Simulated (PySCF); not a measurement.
# C2H10GeO2Si

C2H10GeO2Si is a small molecule, neutral, singlet. The structure, one conformer, was relaxed in the gas phase by PBE0-D3(BJ)/def2-SVP. No frequency run checks that it is a minimum.

SMILES: CC(O)([SiH3])[O][GeH3]

```csv
atom,x (Å),y (Å),z (Å)
C1,-0.440,-0.080,-0.046
Si2,-0.873,1.785,0.174
C3,-1.589,-0.996,0.330
O4,0.644,-0.397,0.796
Ge5,2.328,-0.286,0.173
O6,-0.087,-0.238,-1.401
H7,-2.030,2.170,-0.690
H8,-1.228,2.027,1.605
H9,0.317,2.610,-0.186
H10,-2.480,-0.788,-0.281
H11,-1.277,-2.044,0.174
H12,-1.844,-0.883,1.393
H13,2.606,-1.424,-0.826
H14,2.591,1.087,-0.467
H15,3.155,-0.483,1.451
H16,-0.117,-1.182,-1.614
```

Shieldings: GIAO PBE0/pcSseg-1. Shifts are against computed references at the same level: C TMS (σ 184.4 ppm), H TMS (σ 31.27 ppm), Si TMS (σ 352.0 ppm). Core levels by delta-SCF with SCAN, pcX-2 on the ionised atom and pcseg-1 elsewhere, spin-free X2C (2p3/2 is the spin-free 2p value less a third of a first-order spin-orbit splitting); from the vacuum level, for chosen atoms.

Task: Give the NMR and core-level values of the distinct atoms.

Result: 
| atoms | bonded to | σ (ppm) | δ (ppm) | core level (eV) |
| --- | --- | --- | --- | --- |
| C1 | 1 C + 2 O + 1 Si | 87.5 | 96.9 | 1s 292.95 |
| Si2 | 1 C + 3 H | 421.1 | -69.1 | 2p3/2 106.45 |
| C3 | 1 C + 3 H | 151.3 | 33.1 | 1s 290.78 |
| O4 | 1 C + 1 Ge | 236.7 | - | 1s 537.33 |
| Ge5 | 1 O + 3 H | 1443.2 | - | - |
| O6 | 1 C + 1 H | 208.9 | - | 1s 538.86 |
| H7 H8 H9 | 1 Si | 27.32 | 3.95 | - |
| H10 H11 H12 | 1 C | 29.83 | 1.44 | - |
| H13 H14 H15 | 1 Ge | 26.30 | 4.97 | - |
| H16 | 1 O | 29.69 | 1.57 | - |

Values are those of this one static structure, with the three H of a rotating XH3 group averaged; atoms that internal rotation interchanges would show their mean in an NMR spectrum.

Task: Which of O4, O6 holds its core electrons tightest, and by how much against the loosest?

Result: O6 (bonded to 1 C + 1 H), by 1.53 eV over O4 (bonded to 1 C + 1 Ge).

Task: By CAM-B3LYP/def2-SVPD (TDDFT singlets, Tamm-Dancoff triplets, ionisation by delta-SCF), where does absorption start, and what does vertical ionisation take?

Result: The lowest singlet lies at 6.49 eV (f 0.006), the strongest of the first 6 at 7.66 eV (f 0.184), the lowest triplet at 6.19 eV; vertical ionisation takes 9.30 eV.

Shieldings and excitations lack spin-orbit coupling, which matters at and next to atoms heavier than Zn.

Cost: 3 timed runs behind this (inputs of 16 atoms) needed 30 s to 1.8 min of wall time each, on one thread of Arm Neoverse V1. For example: PBE0/pcSseg-1 NMR shielding, 30 s; TDDFT CAM-B3LYP/def2-SVPD, 1.8 min. This isn't a like-for-like benchmark. The hosts were shared with other jobs.
